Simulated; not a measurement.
Reactions of C9H20, SMILES `CCCCCCCCC`.

Calculated with an electronic-structure code (gas phase, PBE0-D4/def2-TZVP geometries, no zero-point term in ΔE). CCSD(T)/CBS is the MP2 limit (def2-TZVPP, def2-QZVPP) plus CCSD(T) − MP2 in def2-TZVPP, frozen cores. This one scheme is used for every species. Functionals use def2-TZVPP. B3LYP here is the variant with VWN-RPA as its local correlation; programs differ in this. For Se outer-core shells are correlated without core-valence functions, which leaves a few kJ/mol of doubt a bond. Scalar relativity is left out up to krypton. Each species was taken in one conformer, which may not be the lowest.

| reaction | CCSD(T)/CBS(def2) (kcal/mol) |
| --- | --- |
| `CCCCCCCCC` + `OC(=S)S` → `CCOC(=S)S` + `CCCCCCC` | ? |
| `CCCCCCCCC` + `CCO` → `CCCCCCCCCCO` + CH₄ | -3.6 |
| `CCCCCCCCC` + `C#C[SeH]` → `C#C[Se]C` + `CCCCCCCC` | -4.1 |
| `CCCCCCCCC` + NH₃ → `CCCN` + `CCCCCC` | ? |
| `CCCCCCCCC` + HCl → `CCCCCCl` + `CCCC` | 0.9 |
| `CCCCCCCCC` + `O=C1CCCN1` → `CN1CCCC1=O` + `CCCCCCCC` | 0.1 |
| `CCCCCCCCC` + `CCS` → `CCCCCCCCCCS` + CH₄ | ? |
| `CCCCCCCCC` + `CNC` → `CCCCNC` + `CCCCCC` | -3.2 |
| `CCCCCCCCC` + `OBCl` → `CCOBCl` + `CCCCCCC` | 7.4 |
| `CCCCCCCCC` + `N[SiH2][AlH2]` → `C[SiH](N)[AlH2]` + `CCCCCCCC` | -11.8 |

Q: Fill in the missing values. (An estimate is asked.)

A: the program gave: `CCCCCCCCC` + `OC(=S)S` → `CCOC(=S)S` + `CCCCCCC`: +9.0 kcal/mol; `CCCCCCCCC` + NH₃ → `CCCN` + `CCCCCC`: +7.0 kcal/mol; `CCCCCCCCC` + `CCS` → `CCCCCCCCCCS` + CH₄: -4.0 kcal/mol.

Largest T1 diagnostic: 0.017, for `OC(=S)S`.

Wall times of runs on species here (2 to 33 atoms): PBE0-D4/def2-TZVPP single point (26 runs), 0.2 to 13 s each on 2 to 11 threads, plus one NVIDIA H100 GPU for 10 of the runs; PBE0-D4/def2-TZVP vibrational analysis (16 runs), 1.5 s to 3.6 min each on 2 to 4 threads, plus one NVIDIA H100 GPU for one of the runs. They ran on various AMD EPYC, Arm Neoverse and Intel Xeon processors (where recorded). Some hosts and some GPUs were shared, so the times are rough. The program was a development build.
